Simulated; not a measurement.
Tm, 69 electrons, occupied as [Kr] 4d10 4f13.5 5s1.5 5p6 6s2 (fractional occupations, a model configuration). Method: scalar-relativistic Kohn-Sham, PBE, spin-unpolarised, spherical densities, finite nucleus; Fermi nuclear charge, rms radius 5.2256 fm; computed with a radial shooting solver on a logarithmic mesh with Libxc functionals.

Unscreened Slater integrals over Kohn-Sham orbitals (eV).

| integral | value |
|---|---|
| F0(4f,4f) | 31.599 |
| F2(4f,4f) | 14.464 |
| F4(4f,4f) | 8.9777 |
| F6(4f,4f) | 6.4329 |
| F0(4f,6s) | 8.1561 |
| G3(4f,6s) | 0.27466 |
| F0(4f,5p) | 19.869 |
| F2(4f,5p) | 6.7139 |
| G2(4f,5p) | 3.7114 |
| G4(4f,5p) | 2.7852 |
| F0(4f,5s) | 22.757 |
| G3(4f,5s) | 4.3507 |
| F0(6s,6s) | 6.2187 |
| F0(6s,5p) | 7.8667 |
| G1(6s,5p) | 0.53858 |
| F0(6s,5s) | 7.9776 |
| G0(6s,5s) | 0.26518 |
| F0(5p,5p) | 16.642 |
| F2(5p,5p) | 8.8974 |
| F0(5p,5s) | 18.013 |
| G1(5p,5s) | 11.886 |
| F0(5s,5s) | 19.871 |

Derived for the open shells (J is the average intra-shell exchange parameter used in DFT+U). 4f: F4/F2 = 0.621, F6/F2 = 0.445, J = (286 F2 + 195 F4 + 250 F6)/6435 = 1.165 eV.

The run behind this needed 0.39 s of wall time on one thread (processor not recorded).
